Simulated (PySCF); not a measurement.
## Dipole response of Ra (radium, neutral)

[Rn] 6d2, high-spin 3F determinant (an excited configuration). All numbers are calculated (PySCF 2.14, scalar relativity by spin-free X2C-1e, in ANO-RCC-VTZP). Coupled (time-dependent) response in atomic units; α is the mean over directions. The basis has no added diffuse functions, which lowers α and C₆.

| method | mean α (bohr³) | α xx, yy, zz | C₆ (like pair) | S(−4) |
| --- | --- | --- | --- | --- |
| PBE0 | 855.0 | 856.1, 856.1, 852.8 | 7472 | 5578000 |

S(−4) is the Cauchy moment in α(ω) = α(0) + S(−4) ω² + …

Spin-orbit coupling is absent.

α(iu) at PBE0:

```csv
u (hartree),α(iu) (bohr³)
0,855.0
0.0500,76.12
0.100,40.93
0.200,28.49
0.300,23.15
0.500,16.41
0.750,11.36
1.00,8.277
1.50,4.947
2.00,3.309
3.00,1.808
5.00,0.7958
```

The components differ because the open shell of this determinant is not spherical; for a pure term their mean is the scalar polarisability.

Spin-orbit coupling, absent here, splits the open shell strongly.
